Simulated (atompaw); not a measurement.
# Pseudopotential generation for O (Z = 8): PAW (atompaw), LDA (PW92), non-relativistic.

Input for atompaw 4.2.0.5:

```
O 8
LDA-PW loggrid 1500 logderivrange -43 5 481
2 2 0 0 0 0
2 1 2
0 0 0
v
v
v
2
1.10 0.85 0.80 0.75
n
y
-2.75
n
y
0.5
y
1.65
n
custom polynom2 7 10 vanderbiltortho sinc
3 0 ultrasoft
0.40
1.10
1.10
1.10
1.10
0.85
PWSCFOUT
UPFDX 0.0125d0 UPFXMIN -7.d0 UPFZMESH 8.d0
END
```

Command:

```bash
atompaw < O.input > O.log
```

Resulting log (summary file):

```
[... start of the log left out ...]
   Valence                  :     -145.24344763566401

 PAW parameters:
       lmax =            2
         rc =    1.1022892141817053
        irc =          934
   rc_shape =   0.85197932591784320
    rc_vloc =   0.80186852290033084
    rc_core =   0.75470181393825841
   Vloc: Non norm-conserving form with l= 3;e=   0.0000E+00
   Projector type: improved polynomial pseudization + Vanderbilt ortho.
   Sinc^2 compensation charge shape zeroed at   8.5198E-01

 Number of basis functions     6
 No.   n  nodes  l      Energy         Cp coeff         Occ
  1    1    0    0   -0.4067636E+02 -0.1479098E-05  0.2000000E+01
  2    2    1    0   -0.4260158E+01  0.3448003E+00  0.2000000E+01
  3    2    0    1   -0.3186956E+01 -0.3649072E+03  0.2000000E+01
  4  999    1    1   -0.2750000E+01 -0.1983581E+03  0.0000000E+00
  5  999    0    2    0.5000000E+00 -0.1491661E+02  0.0000000E+00
  6  999    1    2    0.1650000E+01 -0.2919707E+00  0.0000000E+00

 Eigenvalues of overlap operator (in the basis of projectors):
    1       -2.67541123E+01
    2       -1.47420030E-04
    3        1.31556322E+00
    4        2.06312932E+00
    5        3.42431215E+04
    6        5.39208738E+04

The overlap operator has at least one negative eigenvalue!
It might be not positive definite...
Program is stopping.
This probably means that your projectors are too similar
or that your PAW basis is incomplete.
Advice: try to change your input parameters (f.i. : reference energies).
```

The run stopped because the overlap operator built from these waves and projectors is not positive definite.

The run took about 0.18 s on one core of a shared server CPU.
